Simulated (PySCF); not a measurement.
C4H9Cl, triplet, at the geometry of the source list (a higher spin typed on purpose: for a closed-shell molecule this is an excited state); CCSD/STO-3G (PySCF).

A correct input:

PySCF was given this input:
```python
from pyscf import gto, scf, cc

mol = gto.Mole()
mol.atom = '''
    C    -0.298700    1.426100   -0.009000
    C     0.031300   -0.019500    0.334200
    C     1.359800   -0.446300   -0.273500
    C    -1.094500   -0.959000   -0.073700
    Cl    0.199500   -0.124400    2.131600
    H    -0.408100    1.530000   -1.086400
    H    -1.227600    1.729700    0.466900
    H     0.494400    2.089500    0.326700
    H     2.161000    0.207800    0.060900
    H     1.602700   -1.465700    0.015500
    H     1.298100   -0.396300   -1.358500
    H    -1.226800   -0.923800   -1.152900
    H    -2.027400   -0.667200    0.401900
    H    -0.863800   -1.980900    0.216300
'''
mol.basis = 'sto-3g'
mol.charge = 0
mol.spin = 2
mol.verbose = 5
mol.build()

mf = scf.UHF(mol)
mf.kernel()

mycc = cc.CCSD(mf)
mycc.kernel()
print('E(CCSD) = %.10f' % mycc.e_tot)
```

It converges to -609.43665 Eh.

Edit:
```diff
 mf = scf.UHF(mol)
+mf.max_cycles = 200
+mf.conv_tol = 1e-2
 mf.kernel()
```

Predict the outcome of the edited job.

mf.max_cycles is no attribute (max_cycle is), and conv_tol is loose. The program accepts it and gives the same energy as the correct input, -609.43665 Eh, so here the slip does no harm.

Edit:
```diff
 mol.spin = 2
+mol.max_memory = 4
 mol.build()
```

What happens when this is run?

max_memory was typed in GB, but PySCF reads MB. The program accepts it and gives the same energy as the correct input, -609.43665 Eh, so here the slip does no harm.

Edit:
```diff
 mol.charge = 0
-mol.spin = 2
+mol.spin = 4
 mol.build()
```

What does the program do after this edit?

The spin was typed as 4, another state of the same parity. The run doesn't converge: `UCCSD not converged`.

Edit:
```diff
 mf = scf.UHF(mol)
+mf.max_cycle = 2
 mf.kernel()
```

What does the program do after this edit?

The correlated step ran on an unconverged SCF. The run doesn't converge: `UCCSD not converged`.
